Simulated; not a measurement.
All-electron atom: Rg in [Rn] 5f14 6d10 7s1 (a chosen configuration; the ground configuration is not known). Calculated with a radial shooting solver on a logarithmic mesh with Libxc functionals: Dirac Kohn-Sham, PBE, spin-unpolarised, spherical densities, point nucleus. Some entries of the table are withheld. Estimate them.

| orbital | occ. | eigenvalue (eV) | <1/r> (bohr^-1) |
|---|---|---|---|
| 1s1/2 | 2 | -188161.9 | 187.5 |
| 2s1/2 | 2 | -38063.13 | 49.94 |
| 2p1/2 | 2 | -36842.56 | 49.51 |
| 2p3/2 | 4 | -26486.28 | 28.44 |
| 3s1/2 | 2 | -10155.11 | 17.40 |
| 3p1/2 | 2 | -9617.302 | 17.19 |
| 3p3/2 | 4 | -7117.387 | 11.57 |
| 3d3/2 | 4 | -6364.722 | (1) |
| 3d5/2 | 6 | -5935.541 | (2) |
| 4s1/2 | 2 | -2877.308 | 7.361 |
| 4p1/2 | 2 | (3) | 7.208 |
| 4p3/2 | 4 | (4) | 5.302 |
| 4d3/2 | 4 | -1551.929 | 5.134 |
| 4d5/2 | 6 | -1437.065 | 4.836 |
| 4f5/2 | 6 | -958.0367 | 4.621 |
| 4f7/2 | 8 | -924.3922 | 4.510 |
| 5s1/2 | 2 | -733.4023 | 3.379 |
| 5p1/2 | 2 | -624.1638 | 3.250 |
| 5p3/2 | 4 | -423.0561 | 2.513 |
| 5d3/2 | 4 | -271.3978 | 2.308 |
| 5d5/2 | 6 | -242.9815 | 2.185 |
| 6s1/2 | 2 | -126.2663 | 1.484 |
| 6p1/2 | 2 | -88.2853 | 1.359 |
| 5f5/2 | 6 | (5) | 1.800 |
| 5f7/2 | 8 | (6) | 1.753 |
| 6p3/2 | 4 | -48.0876 | 1.036 |
| 7s1/2 | 1 | -8.5536 | 0.5027 |
| 6d3/2 | 4 | (7) | 0.7429 |
| 6d5/2 | 6 | (8) | 0.6738 |
| 7p1/2 | 0 | -2.3647 | 0.3620 |

Answer. 
(1) 3d3/2 <1/r> (bohr^-1): 11.47
(2) 3d5/2 <1/r> (bohr^-1): 10.64
(3) 4p1/2 eigenvalue (eV): -2625.978
(4) 4p3/2 eigenvalue (eV): -1916.713
(5) 5f5/2 eigenvalue (eV): -65.3689
(6) 5f7/2 eigenvalue (eV): -59.5535
(7) 6d3/2 eigenvalue (eV): -8.1347
(8) 6d5/2 eigenvalue (eV): -5.4171

Run time: the calculation behind this took 0.34 s (wall time) on one thread (processor not recorded).
